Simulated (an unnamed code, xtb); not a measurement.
# Ligand exchange: CHBrF2 + SiH3Br → CH2F2 + SiH2Br2

Species: CHBrF2 (bromodifluoromethane) `FC(F)Br`, singlet; SiH3Br `[SiH3]Br`, singlet; CH2F2 (difluoromethane) `FCF`, singlet; SiH2Br2 (dibromosilane) `Br[SiH2]Br`, singlet. The partners trade Br for H: C–Br and Si–H bonds give way to C–H and Si–Br.

Shapes, held fixed at every level: PBE0-D4/def2-TZVP. Programs: unnamed code, xtb 6.7.1. The zero-point and thermal change to 298 K, harmonic and unscaled (PBE0-D4/def2-TZVP), is +10.3 kJ/mol.

```csv
level,kind,ΔH(298 K) (kJ/mol),less CCSD(T)/def2-TZVPP,core time (sum over the molecules)
GFN2-xTB,semi-empirical,-120.7,+14.7,–
HF/def2-TZVPP,Hartree–Fock,-148.5,-13.1,–
SPW92/def2-TZVPP,LDA,-120.2,+15.2,12 s
B3LYP-D4/def2-TZVPP,global hybrid,-133.7,+1.7,23 s
r2SCAN0-D4/def2-TZVPP,global hybrid,-138.7,-3.3,33 s
wB97M-V/def2-TZVPP,range-separated hybrid,-135.1,+0.3,71 s
wB97X-V/def2-TZVPP,range-separated hybrid,-133.5,+1.9,48 s
B2PLYP/def2-TZVPP,double hybrid,-135.7,-0.3,29 s
CCSD(T)/def2-TZVPP,coupled cluster or CI,-135.4,0.0,2.2 min
```

The highest level, CCSD(T)/def2-TZVPP, gives ΔH(298 K) = -135.4 kJ/mol; the levels span -148.5 to -120.2. The column of differences is taken from that level and isn't an error. No measured value is set beside it here. Relativity is left out for Br unless named. Correlated rows may include outer-core shells of Br, which these sets cover unevenly. Core time is wall time times threads, on shared x86 and Arm servers, and rough.

Time and hardware: 45 timed runs behind this, on 1 to 4 threads of AMD EPYC 7R43 (Zen 3) or Arm Neoverse V1 (where recorded). Among them: PBE0-D4/def2-TZVP vibrational analysis in the unnamed code (4 runs, 5 atoms), 7 to 32 s each on 2 to 4 threads. Some hosts were shared with other jobs. The unnamed code was a development build.
